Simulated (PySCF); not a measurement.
Someone meant to run DF-MP2/aug-cc-pVDZ run with PySCF on CH$_{2}$NO, charge +1, singlet, at a GFN2-xTB geometry.

The PySCF input:
```python
from pyscf import gto, scf, mp

mol = gto.M(
    atom='''
N    -1.101139    0.012625   -0.053004
C     0.146739   -0.001682    0.007063
O     1.264590   -0.014499    0.060872
H    -1.635986    0.886283   -0.051278
H    -1.653191   -0.848572   -0.107050
''',
    basis='aug-cc-pvdz',
    charge=1,
    spin=0,
    verbose=4,
)

mf = scf.RHF(mol)
mf = mf.density_fit(auxbasis='def2-universal-jkfit')
mf.kernel()

pt = mp.MP2(mf)
pt.kernel(3)
print('E(MP2) = %.10f' % pt.e_tot)
```

Output, abridged:

```
PySCF version 2.14.0

[INPUT] verbose = 4
[INPUT] num. atoms = 5
[INPUT] num. electrons = 22
[INPUT] charge = 1
[INPUT] spin (= nelec alpha-beta = 2S) = 0
[INPUT] symmetry False subgroup None
[INPUT] Mole.unit = angstrom
[INPUT] Symbol           X                Y                Z      unit          X                Y                Z       unit  Magmom
[INPUT]  1 N     -1.101139000000   0.012625000000  -0.053004000000 AA   -2.080851135077   0.023857792323  -0.100163043506 Bohr   0.0
[INPUT]  2 C      0.146739000000  -0.001682000000   0.007063000000 AA    0.277296521793  -0.003178519342   0.013347135618 Bohr   0.0
[INPUT]  3 O      1.264590000000  -0.014499000000   0.060872000000 AA    2.389728759864  -0.027399139080   0.115031408655 Bohr   0.0
[INPUT]  4 H     -1.635986000000   0.886283000000  -0.051278000000 AA   -3.091565483623   1.674832138858  -0.096901376215 Bohr   0.0
[INPUT]  5 H     -1.653191000000  -0.848572000000  -0.107050000000 AA   -3.124078221596  -1.603568676974  -0.202295181635 Bohr   0.0

nuclear repulsion = 66.5045950890432
number of shells = 34
number of NR pGTOs = 127
number of NR cGTOs = 87
basis = aug-cc-pvdz
ecp = {}

******** <class 'pyscf.df.df_jk.DFRHF'> ********
method = DFRHF
initial guess = minao
damping factor = 0
level_shift factor = 0
DIIS = <class 'pyscf.scf.diis.CDIIS'>
diis_start_cycle = 1
diis_space = 8
diis_damp = 0
SCF conv_tol = 1e-09
SCF conv_tol_grad = None
SCF max_cycles = 50
direct_scf = False
Set gradient conv threshold to 3.16228e-05
Initial guess from minao.
******** <class 'pyscf.df.df.DF'> ********
auxbasis = def2-universal-jkfit
init E= -169.15821236749
  HOMO = -0.345576135270197  LUMO = 0.0197264118584064  gap/eV = 9.94039
cycle= 1 E= -167.935959795309  delta_E= 1.22  |g|= 0.751  |ddm|= 2.46
  HOMO = -0.812837083246816  LUMO = -0.227818005885382  gap/eV = 15.91918
cycle= 2 E= -168.013714843409  delta_E= -0.0778  |g|= 0.609  |ddm|= 0.833
  HOMO = -0.789538073550279  LUMO = -0.172567198998203  gap/eV = 16.78863
cycle= 3 E= -168.081058925473  delta_E= -0.0673  |g|= 0.0828  |ddm|= 0.387
  HOMO = -0.766885723898612  LUMO = -0.142964639420945  gap/eV = 16.97776
cycle= 4 E= -168.082744746962  delta_E= -0.00169  |g|= 0.0217  |ddm|= 0.0793
  HOMO = -0.770386517168952  LUMO = -0.144058913218971  gap/eV = 17.04324
cycle= 5 E= -168.082955586038  delta_E= -0.000211  |g|= 0.00692  |ddm|= 0.0266
  HOMO = -0.770435046814514  LUMO = -0.143666597806714  gap/eV = 17.05524
cycle= 6 E= -168.08299811272  delta_E= -4.25e-05  |g|= 0.00289  |ddm|= 0.0127
  HOMO = -0.770927458090792  LUMO = -0.143564032147825  gap/eV = 17.07143
cycle= 7 E= -168.083006483522  delta_E= -8.37e-06  |g|= 0.000978  |ddm|= 0.00605
  HOMO = -0.770873390444788  LUMO = -0.143481066858667  gap/eV = 17.07221
cycle= 8 E= -168.083007547724  delta_E= -1.06e-06  |g|= 0.000424  |ddm|= 0.00227
  HOMO = -0.770942367562561  LUMO = -0.143456265670793  gap/eV = 17.07477
cycle= 9 E= -168.083007663769  delta_E= -1.16e-07  |g|= 0.00013  |ddm|= 0.000743
  HOMO = -0.770946322744275  LUMO = -0.143459465568537  gap/eV = 17.07479
cycle= 10 E= -168.083007673221  delta_E= -9.45e-09  |g|= 2.68e-05  |ddm|= 0.000234
  HOMO = -0.770950093475653  LUMO = -0.143459750755031  gap/eV = 17.07488
cycle= 11 E= -168.08300767355  delta_E= -3.3e-10  |g|= 3.3e-06  |ddm|= 4.35e-05
  HOMO = -0.770949943925777  LUMO = -0.143459546808323  gap/eV = 17.07488
Extra cycle  E= -168.083007673558  delta_E= -7.79e-12  |g|= 1.47e-06  |ddm|= 5.06e-06
converged SCF energy = -168.083007673558

******** <class 'pyscf.mp.dfmp2.DFRMP2'> ********
nocc = 11, nmo = 87
E(DFRMP2) = -168.56853714182  E_corr = -0.485529468262418
E(SCS-DFRMP2) = -168.553309466494  E_corr = -0.470301792935644
E_corr(same-spin) = -0.129615656514528
E_corr(oppo-spin) = -0.35591381174789
E(MP2) = -168.5685371418
```

### Question
What went wrong, and how is it mended?

### Answer
The core count was passed to kernel() in place of the constructor. The run ends without an error, but with the wrong result: -168.56854 Eh against -168.56008 Eh for the correct input (-5.30 kcal/mol). Signs: MP2 correlation energy -0.4855 Eh in place of -0.4771 Eh. Mend: mp.MP2(mf, frozen=3).
```diff
-pt = mp.MP2(mf)
-pt.kernel(3)
+pt = mp.MP2(mf, frozen=3)
+pt.kernel()
 print('E(MP2) = %.10f' % pt.e_tot)
```
